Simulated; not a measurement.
A made-up structure of C2H3NSi, singlet:

C1  (-0.536, 1.085, 1.104)
C2  (-0.213, 0.171, 0.222)
N3  (0.092, -0.662, -0.585)
Si4  (0.267, -1.930, -1.704)
H5  (-0.817, -2.719, -2.171)
H6  (0.196, 1.814, 1.427)
H7  (1.731, -1.596, -1.979)
(Å)

It is relaxed with PBE-D4/def2-SVP and then PBE0-D4/def2-TZVP. Atoms count as bonded within 1.22 times the sum of their covalent radii (H–H: 0.88 Å). The end point is not checked to be a true minimum.

Q: Does its bonding change? (A judgement: the text doesn't fix the answer.)

A: By the calculation: No: no bond forms or breaks.

Where it ends: The first stage lowers the energy by 1.07 eV in 14 steps. It ends as C₂H₃NSi (C#CN=[SiH2]):
```tsv
atom	x (Å)	y (Å)	z (Å)
C1	-0.3158	1.0680	1.0023
C2	0.1310	0.2877	0.1903
N3	0.6676	-0.5186	-0.6716
Si4	0.3755	-1.7395	-1.6427
H5	-0.9267	-2.4222	-1.8411
H6	-0.7100	1.7508	1.7141
H7	1.4979	-2.2630	-2.4374
```

For scale, one of the runs: PBE0-D4/def2-TZVP relaxation, 148 basis functions, launched by `dft run in.yaml --threads 2 --pin off --events-out ev --progress --plain --max-ram 4352MiB`. The run took about 20 s on 2 CPU threads of an Arm Neoverse V2 (shared host).
